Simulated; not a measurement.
Geometry optimisation, DFT r2SCAN, scalar-relativistic, plane waves, PAW.

input.yaml

```yaml
crystal:
  lattice:
    - [7.67918, 0.0, 0.0]
    - [0.0, 7.67918, 0.0]
    - [0.0, 0.0, 18.2555]
  atoms:
    - { symbol: H, position: [0.409392, 0.0, 0.054778] }
    - { symbol: H, position: [0.090608, 0.0, 0.054778] }
    - { symbol: H, position: [0.909392, 0.0, 0.054778] }
    - { symbol: H, position: [0.590608, 0.0, 0.054778] }
    - { symbol: H, position: [0.409392, 0.5, 0.054778] }
    - { symbol: H, position: [0.090608, 0.5, 0.054778] }
    - { symbol: H, position: [0.909392, 0.5, 0.054778] }
    - { symbol: H, position: [0.590608, 0.5, 0.054778] }
    - { symbol: Si, position: [0.25, 0.0, 0.1021884] }
    - { symbol: Si, position: [0.75, 0.0, 0.1021884] }
    - { symbol: Si, position: [0.25, 0.5, 0.1021884] }
    - { symbol: Si, position: [0.75, 0.5, 0.1021884] }
    - { symbol: Si, position: [0.25, 0.25, 0.1765495] }
    - { symbol: Si, position: [0.75, 0.25, 0.1765495] }
    - { symbol: Si, position: [0.25, 0.75, 0.1765495] }
    - { symbol: Si, position: [0.75, 0.75, 0.1765495] }
    - { symbol: Si, position: [0.0, 0.25, 0.2509107] }
    - { symbol: Si, position: [0.5, 0.25, 0.2509107] }
    - { symbol: Si, position: [0.0, 0.75, 0.2509107] }
    - { symbol: Si, position: [0.5, 0.75, 0.2509107] }
    - { symbol: Si, position: [0.0, 0.0, 0.3252718] }
    - { symbol: Si, position: [0.5, 0.0, 0.3252718] }
    - { symbol: Si, position: [0.0, 0.5, 0.3252718] }
    - { symbol: Si, position: [0.5, 0.5, 0.3252718] }
    - { symbol: Si, position: [0.25, 0.0969069, 0.3974419] }
    - { symbol: Si, position: [0.75, 0.0969069, 0.3974419] }
    - { symbol: Si, position: [0.25, 0.4030931, 0.3777218] }
    - { symbol: Si, position: [0.75, 0.4030931, 0.3777218] }
    - { symbol: Si, position: [0.0761738, 0.6309533, 0.526718] }
    - { symbol: F, position: [-0.0876667, 0.5316843, 0.4982619] }
    - { symbol: F, position: [0.243907, 0.5387602, 0.4982619] }
    - { symbol: F, position: [0.0721074, 0.8223102, 0.4982619] }
    - { symbol: F, position: [0.0761738, 0.6309533, 0.6121717] }
basis:
  ecutwfc: 500.0
kpoints:
  mp_grid: { grid: [2, 2, 1] }
hamiltonian:
  xc: r2scan
  pseudopotentials: { kind: paw, paw: { folder: soft_1 } }
scf:
  occupations: { method: gaussian, width: 0.05 }
  lower_state_search: "off"
relax:
  f_tol: 0.03
  max_steps: 60
  adjacent_minimum: "off"
  constraints: [{ sites: [0, 1, 2, 3, 4, 5, 6, 7, 8, 9, 10, 11] }]
```

Command:

```bash
$ dft run input.yaml --threads 4 --pin off --max-ram 10240MiB --backend cpu --events-out ev --progress --plain --runs-dir out
```

**Question.** Where does it end, and by what steps?

**Answer.** It converged. The force dipped under the threshold on the way, but the program's further checks kept it going. Limits of this set-up: slab without dipole correction, no dispersion correction for a molecule that may bind weakly, a typed lattice constant that wasn't relaxed here. After 28 steps the energy has fallen by 1.431 eV; F32 moved furthest, 1.62 Å.

| step | energy less start (eV) | largest force component (eV/Å) | accepted |
| --- | --- | --- | --- |
| 0 | 0.0000 | 1.467 | yes |
| 1 | -0.9292 | 1.147 | yes |
| 2 | -1.2446 | 0.334 | yes |
| 3 | -1.3333 | 0.196 | yes |
| 4 | -1.3738 | 0.204 | yes |
| 5 | -1.3882 | 0.202 | yes |
| 6 | -1.3861 | 0.117 | no |
| 7 | -1.3930 | 0.107 | yes |
| 8 | -1.3956 | 0.096 | yes |
| 9 | -1.3978 | 0.145 | yes |
| 10 | -1.3996 | 0.160 | yes |
| 11 | -1.4015 | 0.076 | yes |
| 12 | -1.4038 | 0.117 | yes |
| 13 | -1.4029 | 0.438 | no |
| 14 | -1.4050 | 0.073 | yes |
| 15 | -1.4087 | 0.074 | yes |
| 16 | -1.4093 | 0.338 | yes |
| 17 | -1.4140 | 0.139 | yes |
| 18 | -1.4169 | 0.031 | yes |
| 19 | -1.4199 | 0.186 | yes |
| 20 | -1.4211 | 0.273 | yes |
| 21 | -1.4244 | 0.082 | yes |
| 22 | -1.4259 | 0.017 | yes |
| 23 | -1.4276 | 0.130 | yes |
| 24 | -1.4280 | 0.186 | yes |
| 25 | -1.4295 | 0.062 | yes |
| 26 | -1.4298 | 0.022 | yes |
| 27 | -1.4303 | 0.013 | yes |
| 28 | -1.4305 | 0.018 | yes |

```xyz
33
Lattice="7.6792 0.0000 0.0000 0.0000 7.6792 0.0000 0.0000 0.0000 18.2555" Properties=species:S:1:pos:R:3
H 3.144 0.000 1.000
H 0.696 0.000 1.000
H 6.983 0.000 1.000
H 4.535 0.000 1.000
H 3.144 3.840 1.000
H 0.696 3.840 1.000
H 6.983 3.840 1.000
H 4.535 3.840 1.000
Si 1.920 0.000 1.865
Si 5.759 0.000 1.865
Si 1.920 3.840 1.865
Si 5.759 3.840 1.865
Si 1.923 1.922 3.144
Si 5.758 1.922 3.145
Si 1.920 5.755 3.274
Si 5.758 5.755 3.274
Si 0.001 1.854 4.449
Si 3.840 1.859 4.459
Si 0.000 5.781 4.679
Si 3.839 5.782 4.682
Si 0.000 0.092 5.984
Si 3.839 0.092 5.990
Si -0.002 3.748 5.923
Si 3.838 3.755 5.939
Si 1.918 0.499 7.319
Si 5.761 0.501 7.317
Si 1.917 2.685 6.659
Si 5.758 2.685 6.656
Si 0.292 5.184 10.100
F -0.977 5.027 9.199
F 1.564 4.885 9.239
F 0.362 6.630 10.674
F 0.218 4.160 11.275
```

Whether the end is a true minimum wasn't checked by a vibrational analysis.

Time of the run: 12 min on 4 threads of Arm Neoverse V2, on a shared host, peak memory 3.9 GiB.
